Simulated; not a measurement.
The numbers below are computed, except where a source is named.
Rf2+, configuration [Rn] 5f14 7s1 6d1 (not the ground configuration).

Level of theory: Dirac Kohn-Sham, AM05, spin-unpolarised, spherical densities, finite nucleus; open shells fill j = l - 1/2 first; Fermi nuclear charge, rms radius 5.95 fm (estimated from 0.836 A^(1/3) + 0.57 fm) (a radial shooting solver on a logarithmic mesh with Libxc functionals).

Energy parts (eV):
| part | energy |
|---|---|
| total | -1052936.98 |
| kinetic | 1396280.55 |
| electron-nucleus | -2816568.70 |
| Hartree | 383340.86 |
| exchange-correlation | -15989.69 |

Orbitals (lengths in bohr, moments of r in powers of bohr; r(max) is where P^2 peaks; r(90%) holds 90 % of the orbital's charge):
[
 {"orbital": "1s1/2", "occ.": "2", "eigenvalue (eV)": "-157033.6", "<1/r>": "155.7", "<r^4>": "9.912e-08", "r(max)": "0.006362", "r(90%)": "0.0212"},
 {"orbital": "2s1/2", "occ.": "2", "eigenvalue (eV)": "-30823.29", "<1/r>": "40.65", "<r^4>": "0.00001252", "r(max)": "0.03980", "r(90%)": "0.0741"},
 {"orbital": "2p1/2", "occ.": "2", "eigenvalue (eV)": "-29919.07", "<1/r>": "40.85", "<r^4>": "6.802e-06", "r(max)": "0.02713", "r(90%)": "0.0632"},
 {"orbital": "2p3/2", "occ.": "4", "eigenvalue (eV)": "-22735.97", "<1/r>": "26.31", "<r^4>": "0.00001647", "r(max)": "0.03778", "r(90%)": "0.0792"},
 {"orbital": "3s1/2", "occ.": "2", "eigenvalue (eV)": "-8085.613", "<1/r>": "14.52", "<r^4>": "0.0004460", "r(max)": "0.1134", "r(90%)": "0.180"},
 {"orbital": "3p1/2", "occ.": "2", "eigenvalue (eV)": "-7655.835", "<1/r>": "14.48", "<r^4>": "0.0003669", "r(max)": "0.1039", "r(90%)": "0.172"},
 {"orbital": "3p3/2", "occ.": "4", "eigenvalue (eV)": "-5948.907", "<1/r>": "10.61", "<r^4>": "0.0006953", "r(max)": "0.1247", "r(90%)": "0.202"},
 {"orbital": "3d3/2", "occ.": "4", "eigenvalue (eV)": "-5272.802", "<1/r>": "10.51", "<r^4>": "0.0004257", "r(max)": "0.09486", "r(90%)": "0.179"},
 {"orbital": "3d5/2", "occ.": "6", "eigenvalue (eV)": "-4955.440", "<1/r>": "9.847", "<r^4>": "0.0005053", "r(max)": "0.1002", "r(90%)": "0.187"},
 {"orbital": "4s1/2", "occ.": "2", "eigenvalue (eV)": "-2213.872", "<1/r>": "6.221", "<r^4>": "0.008561", "r(max)": "0.2511", "r(90%)": "0.375"},
 {"orbital": "4p1/2", "occ.": "2", "eigenvalue (eV)": "-2009.934", "<1/r>": "6.126", "<r^4>": "0.008407", "r(max)": "0.2458", "r(90%)": "0.374"},
 {"orbital": "4p3/2", "occ.": "4", "eigenvalue (eV)": "-1538.246", "<1/r>": "4.799", "<r^4>": "0.01472", "r(max)": "0.2847", "r(90%)": "0.430"},
 {"orbital": "4d3/2", "occ.": "4", "eigenvalue (eV)": "-1217.369", "<1/r>": "4.631", "<r^4>": "0.01441", "r(max)": "0.2709", "r(90%)": "0.429"},
 {"orbital": "4d5/2", "occ.": "6", "eigenvalue (eV)": "-1135.722", "<1/r>": "4.395", "<r^4>": "0.01662", "r(max)": "0.2814", "r(90%)": "0.445"},
 {"orbital": "4f5/2", "occ.": "6", "eigenvalue (eV)": "-712.6070", "<1/r>": "4.168", "<r^4>": "0.01471", "r(max)": "0.2328", "r(90%)": "0.433"},
 {"orbital": "4f7/2", "occ.": "8", "eigenvalue (eV)": "-689.3997", "<1/r>": "4.079", "<r^4>": "0.01573", "r(max)": "0.2372", "r(90%)": "0.440"},
 {"orbital": "5s1/2", "occ.": "2", "eigenvalue (eV)": "-536.9783", "<1/r>": "2.849", "<r^4>": "0.1336", "r(max)": "0.5063", "r(90%)": "0.741"},
 {"orbital": "5p1/2", "occ.": "2", "eigenvalue (eV)": "-450.1093", "<1/r>": "2.741", "<r^4>": "0.1510", "r(max)": "0.5142", "r(90%)": "0.765"},
 {"orbital": "5p3/2", "occ.": "4", "eigenvalue (eV)": "-323.0890", "<1/r>": "2.224", "<r^4>": "0.2690", "r(max)": "0.5905", "r(90%)": "0.884"},
 {"orbital": "5d3/2", "occ.": "4", "eigenvalue (eV)": "-196.1699", "<1/r>": "2.008", "<r^4>": "0.3956", "r(max)": "0.6196", "r(90%)": "0.976"},
 {"orbital": "5d5/2", "occ.": "6", "eigenvalue (eV)": "-177.6274", "<1/r>": "1.910", "<r^4>": "0.4665", "r(max)": "0.6429", "r(90%)": "1.02"},
 {"orbital": "6s1/2", "occ.": "2", "eigenvalue (eV)": "-93.4448", "<1/r>": "1.192", "<r^4>": "3.062", "r(max)": "1.049", "r(90%)": "1.62"},
 {"orbital": "6p1/2", "occ.": "2", "eigenvalue (eV)": "-66.3217", "<1/r>": "1.070", "<r^4>": "4.669", "r(max)": "1.125", "r(90%)": "1.81"},
 {"orbital": "6p3/2", "occ.": "4", "eigenvalue (eV)": "-45.6218", "<1/r>": "0.8491", "<r^4>": "10.24", "r(max)": "1.342", "r(90%)": "2.20"},
 {"orbital": "5f5/2", "occ.": "6", "eigenvalue (eV)": "-35.5442", "<1/r>": "1.429", "<r^4>": "2.098", "r(max)": "0.7357", "r(90%)": "1.45"},
 {"orbital": "5f7/2", "occ.": "8", "eigenvalue (eV)": "-32.5477", "<1/r>": "1.385", "<r^4>": "2.437", "r(max)": "0.7515", "r(90%)": "1.51"},
 {"orbital": "7s1/2", "occ.": "1", "eigenvalue (eV)": "-19.3422", "<1/r>": "0.4405", "<r^4>": "122.2", "r(max)": "2.568", "r(90%)": "4.10"},
 {"orbital": "6d3/2", "occ.": "1", "eigenvalue (eV)": "-17.7700", "<1/r>": "0.5760", "<r^4>": "53.44", "r(max)": "1.778", "r(90%)": "3.35"},
 {"orbital": "6d5/2", "occ.": "0", "eigenvalue (eV)": "-16.4869", "<1/r>": "0.5399", "<r^4>": "67.29", "r(max)": "1.887", "r(90%)": "3.55"}
]

The highest occupied level is 6d3/2 at -17.770 eV. Summed over all electrons, <r^2> = 58.54 bohr^2, which gives a Langevin (diamagnetic) susceptibility term of -46.4 x 10^-6 cm^3/mol.

The calculation behind this took 0.26 s (wall time) on one thread (processor not recorded).
